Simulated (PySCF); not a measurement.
Two-component Hartree-Fock for U⁷⁴⁺ (uranium, charge +74)

Start: [Ar]. Calculated with PySCF 2.14 in an even-tempered Gaussian basis (17 s from 28 bohr⁻², ratio 2.4; 15 p from 37 bohr⁻², ratio 2.4; 4 d from 130 bohr⁻², ratio 2.6; 4 f from 200 bohr⁻², ratio 2.6): generalised Hartree-Fock with the X2C-1e Hamiltonian and a Gaussian nucleus; one run each with spin-orbit coupling (SO) switched off, then screened by Boettger's factors.

| spinor shell | electrons | ε, spin-free (eV) | ε, screened SO (eV) | weight of nominal j (screened SO) | rms radius, screened SO (bohr) |
| --- | --- | --- | --- | --- | --- |
| 1s1/2 | 2 | -122764.5 | -122691.4 | 1.000 | 0.0153 |
| 2s1/2 | 2 | -28163.2 | -28141.4 | 1.000 | 0.0613 |
| 2p1/2 | 2 | -24521.3 | -27390.9 | 1.000 | 0.0513 |
| 2p3/2 | 4 | -24521.3 | -23501.6 | 1.000 | 0.0605 |
| 3s1/2 | 2 | -11066.9 | -11060.4 | 1.000 | 0.149 |
| 3p1/2 | 2 | -10000.3 | -10754.2 | 1.000 | 0.141 |
| 3p3/2 | 4 | -10000.3 | -9724.0 | 1.000 | 0.156 |

```tsv
quantity	spin-free	screened SO
E (hartree)	-21274.52636	-21355.25270
M_J	0	0
⟨J²⟩	0.000	0.000
⟨L²⟩	0.000	0.155
⟨S²⟩	0.000	0.155
```

Breit and QED terms are absent; they matter most for the inner s and p1/2 levels.

Densities and radii are taken from the X2C orbitals without a picture-change correction, which distorts them close to the nucleus.

Without spin-orbit coupling the j labels of p, d and f shells carry no meaning; the spin-free column gives the mean over the occupied spinors of each nl shell.
